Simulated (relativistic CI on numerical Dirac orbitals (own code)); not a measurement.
Electric-dipole lines of Og⁶³⁺

Method of calculation: Dirac-Coulomb-Breit CI, KLI orbitals optimised for each configuration, a model potential for QED, unscaled Slater integrals (own radial code, finite nucleus).

Configuration list (outside the closed core [Ar] 3d10): 4s2.4p6.4d10.4f9, 4s2.4p6.4d9.4f10, 4s2.4p6.4d8.4f11, 4s2.4p6.4d10.4f8.5s, 4s2.4p5.4d10.4f10, 4s2.4p6.4d10.4f7.5s2, 4s2.4p6.4d10.4f8.5p, 4s2.4p6.4d9.4f8.5s2, 4s.4p6.4d10.4f10, 4p6.4d10.4f11, 4s.4p5.4d10.4f11, 4p6.4d10.4f9.5s2. Levels of other configurations are missing.

| λ vac (Å) | Lower | Upper | A (s⁻¹) | E lower (10³ cm⁻¹) | E upper (10³ cm⁻¹) |
| --- | --- | --- | --- | --- | --- |
| 20.900 | 4s2.4p6.4d10.4f9 6H°_13/2 [7] | 4s2.4p6.4d9.4f10 6G_11/2 [383] | 5.52e+12 | 405.7 | 5190.4 |
| 20.917 | 4s2.4p6.4d10.4f9 4I°_15/2 [1] | 4s2.4p6.4d9.4f10 4H_13/2 [237] | 1.02e+13 | 0.0 | 4780.7 |
| 20.918 | 4s2.4p6.4d10.4f9 6H°_15/2 [8] | 4s2.4p6.4d9.4f10 2I_13/2 [384] | 3.65e+12 | 412.8 | 5193.4 |
| 20.941 | 4s2.4p6.4d10.4f9 4G°_11/2 [3] | 4s2.4p6.4d9.4f10 4F_9/2 [260] | 5.39e+12 | 68.4 | 4843.7 |
| 20.969 | 4s2.4p6.4d10.4f9 6H°_15/2 [8] | 4s2.4p6.4d9.4f10 2I_13/2 [377] | 3.79e+12 | 412.8 | 5181.7 |
| 20.984 | 4s2.4p6.4d10.4f9 4K°_17/2 [12] | 4s2.4p6.4d9.4f10 2K_15/2 [395] | 2.16e+12 | 453.4 | 5218.9 |
| 21.055 | 4s2.4p6.4d10.4f9 6F°_11/2 [9] | 4s2.4p6.4d9.4f10 4F_9/2 [382] | 8.48e+12 | 440.1 | 5189.6 |
| 21.070 | 4s2.4p6.4d10.4f9 4K°_17/2 [12] | 4s2.4p6.4d9.4f10 4I_15/2 [385] | 5.18e+12 | 453.4 | 5199.5 |
| 21.170 | 4s2.4p6.4d10.4f9 4L°_19/2 [14] | 4s2.4p6.4d9.4f10 2L_17/2 [381] | 3.83e+12 | 464.2 | 5187.9 |
| 21.174 | 4s2.4p6.4d10.4f9 4F°_9/2 [2] | 4s2.4p6.4d9.4f10 4D_7/2 [235] | 7.17e+12 | 46.6 | 4769.4 |
| 21.243 | 4s2.4p6.4d10.4f9 4M°_21/2 [13] | 4s2.4p6.4d9.4f10 4L_19/2 [372] | 5.24e+12 | 460.9 | 5168.4 |
| 21.258 | 4s2.4p6.4d10.4f9 4L°_19/2 [14] | 4s2.4p6.4d9.4f10 4L_19/2 [372] | 1.95e+12 | 464.2 | 5168.4 |
| 21.370 | 4s2.4p6.4d10.4f9 2F°_7/2 [6] | 4s2.4p6.4d9.4f10 2F_7/2 [264] | 5.61e+12 | 185.3 | 4864.7 |
| 21.377 | 4s2.4p6.4d10.4f9 2D°_5/2 [5] | 4s2.4p6.4d9.4f10 2D_5/2 [253] | 3.62e+12 | 150.8 | 4828.8 |
| 21.392 | 4s2.4p6.4d10.4f9 6H°_13/2 [7] | 4s2.4p6.4d9.4f10 4H_11/2 [343] | 2.00e+12 | 405.7 | 5080.3 |
| 21.494 | 4s2.4p6.4d10.4f9 4I°_15/2 [1] | 4s2.4p6.4d9.4f10 4I_15/2 [224] | 7.00e+12 | 0.0 | 4652.4 |
| 21.535 | 4s2.4p6.4d10.4f9 2D°_5/2 [5] | 4s2.4p6.4d9.4f10 2P_3/2 [242] | 5.20e+12 | 150.8 | 4794.5 |
| 21.537 | 4s2.4p6.4d10.4f9 4G°_11/2 [3] | 4s2.4p6.4d9.4f10 4G_11/2 [229] | 5.25e+12 | 68.4 | 4711.5 |
| 21.636 | 4s2.4p6.4d10.4f9 2P°_3/2 [4] | 4s2.4p6.4d9.4f10 2D_3/2 [228] | 4.72e+12 | 85.1 | 4707.0 |
| 21.665 | 4s2.4p6.4d10.4f9 4F°_9/2 [2] | 4s2.4p6.4d9.4f10 4F_9/2 [225] | 3.89e+12 | 46.6 | 4662.3 |
| 21.757 | 4s2.4p6.4d10.4f9 2P°_3/2 [4] | 4s2.4p6.4d9.4f10 2D_5/2 [227] | 4.69e+12 | 85.1 | 4681.2 |
| 21.808 | 4s2.4p6.4d10.4f9 6F°_11/2 [9] | 4s2.4p6.4d9.4f10 6F_11/2 [328] | 4.19e+12 | 440.1 | 5025.6 |
| 21.847 | 4s2.4p6.4d10.4f9 6H°_13/2 [7] | 4s2.4p6.4d9.4f10 4H_13/2 [310] | 3.59e+12 | 405.7 | 4982.9 |
| 21.852 | 4s2.4p6.4d10.4f9 4M°_21/2 [13] | 4s2.4p6.4d9.4f10 4M_21/2 [334] | 5.04e+12 | 460.9 | 5037.2 |
| 21.943 | 4s2.4p6.4d10.4f9 6H°_15/2 [8] | 4s2.4p6.4d9.4f10 4I_15/2 [305] | 2.74e+12 | 412.8 | 4970.0 |
| 21.961 | 4s2.4p6.4d10.4f9 4G°_11/2 [3] | 4s2.4p6.4d9.4f10 4H_13/2 [222] | 1.38e+12 | 68.4 | 4621.8 |
| 22.089 | 4s2.4p6.4d10.4f9 4L°_19/2 [14] | 4s2.4p6.4d9.4f10 4L_19/2 [315] | 2.71e+12 | 464.2 | 4991.3 |
| 22.111 | 4s2.4p6.4d10.4f9 4K°_17/2 [12] | 4s2.4p6.4d9.4f10 4K_17/2 [308] | 2.77e+12 | 453.4 | 4976.0 |
| 22.303 | 4s2.4p6.4d10.4f9 4F°_9/2 [2] | 4s2.4p6.4d9.4f10 4G_11/2 [216] | 1.20e+12 | 46.6 | 4530.3 |
| 22.777 | 4s2.4p6.4d10.4f9 4I°_15/2 [1] | 4s2.4p6.4d9.4f10 4K_17/2 [204] | 1.40e+12 | 0.0 | 4390.4 |

Terms are leading LS components. Brackets give the number of a level in order of energy, since labels repeat. The list gives strong lines, with weight on those to low levels, without lines whose two gauges differ by over a factor of 2.5, among the lowest 400 of 9660 levels, so that lines to higher ones, which can be the strongest, are missing. Levels whose partners in the same complex of configurations lie outside the list can be far off, and so can their lines. Rates are taken at the computed energies, electric ones in the length gauge.

At this charge energies of transitions that change n are usually good to better than 1 %, and those within a shell (Δn = 0) to a few per cent.

LS names give the leading component of a level, which can be under half, so a name can repeat, a term be missing and a line seem to break the LS rules.

Timing: the calculation behind this needed 14 s of wall time on one thread (processor not recorded).
